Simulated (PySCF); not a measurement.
Input of an EPR job (settings, then geometry in Å):

```
{"job": {"kind": "epr", "basis": "pcH-1"}, "charge": 0, "multiplicity": 2}
B      3.205527     0.299298     0.130928
O      1.975766    -0.026525     0.492589
B      0.838865    -0.371805     0.901666
C     -0.606399    -0.202748     0.197295
C     -1.813591    -0.527033     1.089691
C     -0.630617    -1.103514    -1.051566
C     -0.685045     1.187851    -0.215623
C     -0.726519     2.339934    -0.543157
H      3.640645     1.338009     0.474404
H      3.828586    -0.474022    -0.503518
H     -1.780346    -1.567421     1.405358
H     -2.741743    -0.356493     0.545974
H     -1.814690     0.104354     1.975054
H     -0.569257    -2.150326    -0.760176
H      0.205056    -0.874938    -1.709804
H     -1.556643    -0.948866    -1.603833
H     -0.776594     3.346274    -0.835191
```

Computed with UKS B3LYP, pcH-1 on B C H O, non-relativistic, mean-field spin-orbit, GIAO in PySCF 2.14.0. One conformer (not necessarily the lowest) at the GFN2-xTB geometry, without solvent, vibrations or thermal averaging. Couplings are sensitive to structure, and on GFN2-xTB geometries they can be far from those on DFT ones.

Output of the driver script. The program numbers atoms from 0.

```
UKS, coarse grid
  cycle   1  E = -320.72095339  |g| = 5.37e-01
  cycle   2  E = -320.56263705  |g| = 8.53e-01
  cycle   3  E = -320.83272322  |g| = 1.25e-01
  cycle   4  E = -320.83875174  |g| = 3.82e-02
  cycle   5  E = -320.83934719  |g| = 2.00e-02
  cycle   6  E = -320.83952057  |g| = 8.35e-03
  cycle   7  E = -320.83955880  |g| = 1.98e-03
  cycle   8  E = -320.83956217  |g| = 7.87e-04
UKS, final grid
  cycle   1  E = -320.83954965  |g| = 9.56e-04
  cycle   2  E = -320.83954918  |g| = 1.47e-03
  cycle   3  E = -320.83955010  |g| = 2.62e-04
  cycle   4  E = -320.83955014  |g| = 6.34e-05
  cycle   5  E = -320.83955014  |g| = 5.00e-05
  cycle   6  E = -320.83955014  |g| = 1.04e-05
E = -320.83955014 Eh   <S^2> = 0.7534 (exact 0.7500)
g shifts (ppm)      1          2          3
  rmc          -101       -101       -101
  gc             18         -1         21
  oz_so       -1406        -96        -72
  total       -1490       -199       -153
hyperfine (MHz)  atom isotope    a_iso     a_fc   dipolar eigenvalues
    0   11B      10.62      10.62     -8.91     -7.00     15.91
    1   17O     -35.27     -35.27     -9.89      3.10      6.79
    2   11B     384.44     384.44    -37.42    -33.20     70.62
    3   13C      74.75      74.75     -7.67     -6.41     14.08
    4   13C      15.99      15.99     -1.19     -1.10      2.29
    5   13C      -1.70      -1.70     -1.17     -0.70      1.87
    6   13C       9.63       9.63     -2.16     -0.98      3.14
    7   13C       6.35       6.35     -2.43     -1.84      4.26
    8    1H     -12.94     -12.94     -4.01     -0.96      4.97
    9    1H     -12.90     -12.90     -4.01     -0.97      4.98
   10    1H      -0.37      -0.37     -3.29     -2.25      5.54
   11    1H      -1.06      -1.06     -1.61     -1.34      2.95
   12    1H      -0.37      -0.37     -3.14     -2.24      5.39
   13    1H      -0.54      -0.54     -2.71     -1.85      4.56
   14    1H       0.22       0.22     -2.22     -1.65      3.87
   15    1H       3.21       3.21     -1.73     -0.85      2.59
   16    1H      -2.19      -2.19     -1.77     -0.41      2.18
```

|g| in the SCF lines is the orbital gradient. In the g block, columns 1 to 3 are the principal axes in rising order; rmc is the relativistic mass correction, gc the gauge correction and oz_so the orbital-Zeeman/spin–orbit term. a_fc is the Fermi-contact part of a_iso, here all of it, since this run has no spin–orbit term in the hyperfine coupling.

Question: Is the state sound, as far as the log shows?

Answer: The SCF converged after 14 cycles in all, 8 of them on the coarse grid; no stability test was run. ⟨S²⟩ = 0.7534 against the exact 0.7500, so spin contamination is small.

Question: What are the principal g values and g_iso?

Answer: Adding the total shifts to 2.002319 gives 2.00083, 2.00212, 2.00217; their mean shift is -614 ppm, so g_iso = 2.00171.

Question: Which couplings shape the isotropic spectrum at natural abundance (0.05 mT or more)? Keep the log's numbering.

Answer: atom 2 (11B, I = 3/2): 384.4 MHz = 13.72 mT in magnitude, a 1:1:1:1 quartet; atom 8 (1H, I = 1/2): -12.9 MHz = 0.46 mT in magnitude, a 1:1 doublet; atom 9 (1H, I = 1/2): -12.9 MHz = 0.46 mT in magnitude, a 1:1 doublet; atom 0 (11B, I = 3/2): 10.6 MHz = 0.38 mT in magnitude, a 1:1:1:1 quartet; atom 16 (1H, I = 1/2): -2.2 MHz = 0.08 mT in magnitude, a 1:1 doublet. Together 128 lines to first order. H9 and H10 aren't averaged: B1 is flat or nearly so (angle sum 360°), and its turn about the short B1–O2 bond (1.32 Å) is taken as slow. Main isotope only: 11B (natural samples also hold 20 % 10B, magnetic too, which adds its own pattern).

Question: What are the principal values of the full tensor of atom 2 (11B)?

Answer: a_iso plus each dipolar eigenvalue: 347.02, 351.24, 455.05 MHz.

The species is `BO[B]C(C)(C)C#C` [radical]. The run used 290 basis functions and 6 iterations of the response equations.

The values belong to the conformer `[BH2:1][O:2][B:3][C:4]([CH3:5])([CH3:6])[C:7]#[CH:8]`: O2–B3–C4–C5 -170°.
Labels such as C1 count atoms from 1, the log's own numbers from 0.

Cost: the PySCF run behind this (17 atoms in its input) needed 81 s of wall time on one thread of Arm Neoverse V2, with a peak memory of 1 GiB. The host was shared with other jobs.
